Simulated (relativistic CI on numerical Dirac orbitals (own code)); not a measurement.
## Forbidden transitions in Lr LXVI

Computed by Dirac-Coulomb-Breit CI, KLI orbitals optimised for each configuration, model QED (radiative potential, 1s self-energy scaled to tabulated hydrogen-like ionisation energies), unscaled Slater integrals (own radial code, finite nucleus).

CI space (outside the closed core [Ar] 3d10): 4s²4p⁶4d², 4s²4p⁶4d4f, 4s²4p⁵4d³, 4s²4p⁵4d²4f, 4s4p⁶4d³, 4s4p⁶4d²4f, 4s²4p⁶4f5s, 4s²4p⁶4d5s, 4s²4p⁶4d5p, 4s²4p⁶4f², 4s²4p⁵4f³, 4s4p⁶4f³, 4s²4p⁶4f5p, 4s²4p⁵4f²5p, 4s4p⁶4f²5p. Double excitations out of closed p, d and f shells are left out; levels of such configurations are missing from the list, as are those of other unlisted configurations, and high levels can miss mixing partners.

```
λ vac (Å)                  Lower                  Upper  Type   A (s⁻¹)  E lower (Ry)  E upper (Ry)
   102.36      4s²4p⁶4d² ³P1 [5]      4s²4p⁶4d² ¹S0 [9]    M1  1.73e+07        8.3138       17.2166
   107.00    4s²4p⁵4d³ ³G°5 [19]    4s²4p⁵4d³ ³H°6 [57]    M1  1.25e+06       27.9516       36.4679
   108.13      4s²4p⁶4d² ³F3 [3]      4s²4p⁶4d² ¹D2 [8]    M1  1.83e+06        7.6515       16.0790
   112.21      4s²4p⁶4d² ³F2 [1]      4s²4p⁶4d² ³P2 [4]    M1  4.80e+06        0.0000        8.1212
   113.49      4s²4p⁶4d² ³F3 [3]      4s²4p⁶4d² ³F4 [7]    M1  1.03e+07        7.6515       15.6808
   113.79    4s²4p⁵4d³ ⁵G°5 [45]    4s²4p⁵4d³ ³H°6 [89]    M1  7.19e+06       35.2313       43.2398
   114.51      4s²4p⁶4d² ³P2 [4]      4s²4p⁶4d² ¹D2 [8]    M1  8.36e+06        8.1212       16.0790
   116.61    4s²4p⁵4d³ ³H°6 [21]    4s²4p⁵4d³ ³I°7 [50]    M1  3.79e+06       27.9969       35.8113
   117.07    4s²4p⁵4d³ ⁵G°6 [47]    4s²4p⁵4d³ ³H°6 [89]    M1  7.63e+06       35.4558       43.2398
   117.35      4s²4p⁶4d² ³P1 [5]      4s²4p⁶4d² ¹D2 [8]    M1  3.76e+06        8.3138       16.0790
   119.10      4s²4p⁶4d² ³F2 [1]      4s²4p⁶4d² ³F3 [3]    M1  1.05e+07        0.0000        7.6515
   120.17    4s²4p⁵4d³ ¹H°5 [28]    4s²4p⁵4d³ ³H°6 [57]    M1  2.37e+06       28.8847       36.4679
   121.43    4s²4p⁵4d³ ³G°5 [19]    4s²4p⁵4d³ ⁵G°6 [47]    M1  2.03e+06       27.9516       35.4558
   122.17    4s²4p⁵4d³ ³H°6 [21]    4s²4p⁵4d³ ⁵G°6 [47]    M1  6.44e+06       27.9969       35.4558
   123.68    4s²4p⁵4d³ ³G°5 [52]    4s²4p⁵4d³ ³H°6 [89]    M1  2.87e+06       35.8721       43.2398
   123.82      4s²4p⁶4d² ¹G4 [6]      4s²4p⁶4d² ³F4 [7]    M1  3.19e+06        8.3214       15.6808
   126.49      4s²4p⁶4d² ³P0 [2]      4s²4p⁶4d² ³P1 [5]    M1  5.68e+06        1.1094        8.3138
   126.76   4s²4p⁶4d4f ³H°5 [40]   4s²4p⁶4d4f ³H°6 [82]    M1  5.90e+06       34.1815       41.3702
   138.68    4s²4p⁵4d³ ¹H°5 [28]    4s²4p⁵4d³ ⁵G°6 [47]    M1  1.66e+06       28.8847       35.4558
   143.86  4s²4p⁵4d²4f ³I7 [127]  4s²4p⁵4d²4f ⁵K8 [193]    M1  6.94e+06       53.8877       60.2223
```

Terms are leading LS components. Brackets give the number of a level in order of energy, since labels repeat. The list gives strong lines, with weight on those to low levels, among the lowest 200 of 1718 levels, so that lines to higher ones, which can be the strongest, are missing. Levels whose partners in the same complex of configurations lie outside the list can be far off, and so can their lines. Rates are taken at the computed energies, electric ones in the length gauge.

At this charge energies of transitions that change n are usually good to better than 1 %, and those within a shell (Δn = 0) to a few per cent.

Problem. From the table, what is the radiative lifetime of 4s²4p⁶4d² ¹D2?

Solution. The listed rates from this level add up to about 1.39e+07 s⁻¹, 100 % of its decay; with all channels τ = 7.15e-08 s.

LS names give the leading component of a level, which can be under half, so a name can repeat, a term be missing and a line seem to break the LS rules.

Timing: the calculation behind this took 1.5 s (wall time) on one thread of Arm Neoverse V1. The host was shared with other jobs.
